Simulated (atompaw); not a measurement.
Building the PAW (atompaw) potential for barium (PBE, scalar-relativistic).

atompaw 4.2.0.5 was run on this input:

```
Ba 56
GGA-PBE scalarrelativistic loggrid 2001 logderivrange -4 5 226
6 6 5 0 0 0
6 1 0
5 2 0
0 0 0
c
c
c
c
v
v
c
c
c
v
v
c
c
v
2
3.00 2.40 2.95 2.60
n
n
y
2.2
n
custom rrkj gramschmidtortho besselshape
bessel
2.00
2.45
3.00
3.00
3.00
3.00
PWSCFOUT
UPFDX 0.0125d0 UPFXMIN -7.d0 UPFZMESH 56.d0
END
```

Command:

```bash
atompaw < Ba.input > Ba.log
```

Output (summary file):

```
Completed calculations for Ba (AE)

 Exchange-correlation type: GGA, Perdew-Burke-Ernzerhof

 Radial integration grid is logarithmic
 r0 =   1.1975110E-04 h =   6.7060616E-03   n =      2001 rmax =   8.0000000E+01

 Scalar relativistic calculation

 AEatom converged in  35 iterations
   nz     =  56.00
   delta  =       7.457342172199E-15

 All Electron Orbital energies:
  n  l      occupancy      energy
  1  0      2.0000000E+00 -2.7385854E+03
  2  0      2.0000000E+00 -4.3285971E+02
  3  0      2.0000000E+00 -9.1370625E+01
  4  0      2.0000000E+00 -1.7926402E+01
  5  0      2.0000000E+00 -2.4750351E+00
  6  0      2.0000000E+00 -2.3740059E-01
  2  1      6.0000000E+00 -3.8813687E+02
  3  1      6.0000000E+00 -7.7034980E+01
  4  1      6.0000000E+00 -1.3303067E+01
  5  1      6.0000000E+00 -1.3771074E+00
  6  1      0.0000000E+00 -9.1368574E-02
  3  2      1.0000000E+01 -5.6220866E+01
  4  2      1.0000000E+01 -6.5914509E+00
  5  2      0.0000000E+00 -1.4836087E-01

 Total energy
   Total                    :   -16271.12958072069705

 ---
 Completed calculations for Ba (SC)

 Exchange-correlation type: GGA, Perdew-Burke-Ernzerhof

 Radial integration grid is logarithmic
 r0 =   1.1975110E-04 h =   6.7060616E-03   n =      2001 rmax =   8.0000000E+01

 Scalar relativistic calculation

 SCatom converged in   4 iterations
   nz     =  56.00
   delta  =       5.774922247864E-15

 Valence Electron Orbital energies:
  n  l      occupancy      energy
   5  0      2.0000000E+00 -2.4750351E+00
   6  0      2.0000000E+00 -2.3740059E-01
   5  1      6.0000000E+00 -1.3771074E+00
   6  1      0.0000000E+00 -9.1368573E-02
   5  2      0.0000000E+00 -1.4836087E-01

 Total energy
   Total                    :   -16271.12958068441549
   Valence                  :     -436.03567968912171

 PAW parameters:
       lmax =            2
         rc =    3.0123612551233894
        irc =         1512
   rc_shape =    2.4143120007413521
    rc_vloc =    2.9523611752956276
    rc_core =    2.6166396948523389
   Vloc: truncated form - Vps(r)=A.sin(qr)/r for r<rc
   Projector type: RRKJ pseudization + Gram-Schmidt ortho.
   Bessel compensation charge shape zeroed at   2.4143E+00

 Number of basis functions     6
 No.   n  nodes  l      Energy         Cp coeff         Occ
  1    5    4    0   -0.2475035E+01  0.1000000E+01  0.2000000E+01
  2    6    5    0   -0.2374006E+00  0.5782907E+00  0.2000000E+01
  3    5    3    1   -0.1377107E+01  0.1000000E+01  0.6000000E+01
  4    6    4    1   -0.9136857E-01  0.5375627E+00  0.0000000E+00
  5    5    2    2   -0.1483609E+00  0.1000000E+01  0.0000000E+00
  6  999    3    2    0.2200000E+01  0.7501461E+00  0.0000000E+00

 Eigenvalues of overlap operator (in the basis of projectors):
    1        1.12217061E-01
    2        2.55547105E-01
    3        3.57395335E-01
    4        2.54120153E+00
    5        1.12791676E+01
    6        1.30057067E+01

 Orbital leakage outside PAW augmentation regions
   orb  is_core?  %out_of_sphere
   1 0    T           0.00
   2 0    T          -0.00
   3 0    T          -0.00
   4 0    T           0.00
   5 0    F           1.82
   6 0    F          88.92
   2 1    T           0.00
   3 1    T           0.00
   4 1    T           0.00
   5 1    F           6.81
   6 1    F          96.30
   3 2    T          -0.00
   4 2    T           0.00
   5 2    F          55.51

 Summary of PAW energies
   Total valence energy     :   -436.03568077284734
   Smooth energy            :     43.59339576529823
   One center               :   -479.62907653814557
   Smooth kinetic           :     13.26423312097367
   Vloc energy              :     24.24957459636568
   Smooth exch-corr         :     -8.81606126908472
   One-center xc            :   -386.11177265102123
```

The run took about 7.1 s on one core of a shared server CPU.
